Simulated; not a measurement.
All-electron atom: Ba IV in [Kr] 4d10 5s2 5p4 4f1 (not the ground configuration).

Method: Dirac Kohn-Sham, PBE, spin-unpolarised, spherical densities, point nucleus; open shells are shared between the two j in proportion to 2j + 1; computed with a radial shooting solver on a logarithmic mesh with Libxc functionals.

Energy parts (eV):
| part | energy |
|---|---|
| total | -221410.11 |
| kinetic | 236373.17 |
| electron-nucleus | -537318.32 |
| Hartree | 84912.95 |
| exchange-correlation | -5377.90 |

Orbitals (lengths in bohr, moments of r in powers of bohr):
orbital,occ.,eigenvalue (eV),<1/r>,<r^4>
1s1/2,2,-37253.54,60.71,2.074e-06
2s1/2,2,-5904.980,14.25,0.0003457
2p1/2,2,-5563.538,14.24,0.0002188
2p3/2,4,-5181.735,12.99,0.0002685
3s1/2,2,-1263.291,5.122,0.01437
3p1/2,2,-1120.037,5.034,0.01350
3p3/2,4,-1046.206,4.725,0.01578
3d3/2,4,-795.0393,4.586,0.01236
3d5/2,6,-779.2946,4.507,0.01298
4s1/2,2,-265.2739,2.099,0.3862
4p1/2,2,-213.2701,1.993,0.4634
4p3/2,4,-197.9689,1.892,0.5403
4d3/2,4,-113.1425,1.663,0.9045
4d5/2,6,-110.5548,1.638,0.9512
4f5/2,0.428571,-20.3716,0.9832,16.90
4f7/2,0.571429,-20.1899,0.9739,17.56
5s1/2,2,-56.5336,0.8153,12.56
5p1/2,1.33333,-42.7459,0.7226,20.15
5p3/2,2.66667,-40.5306,0.6910,23.39

The highest occupied level is 4f7/2 at -20.190 eV. The density falls to 0.001 e/bohr^3 at r = 3.60 bohr. Summed over all electrons, <r^2> = 37.75 bohr^2, which gives a Langevin (diamagnetic) susceptibility term of -29.9 x 10^-6 cm^3/mol.

The calculation behind this took 0.19 s of wall time on one thread (processor not recorded).
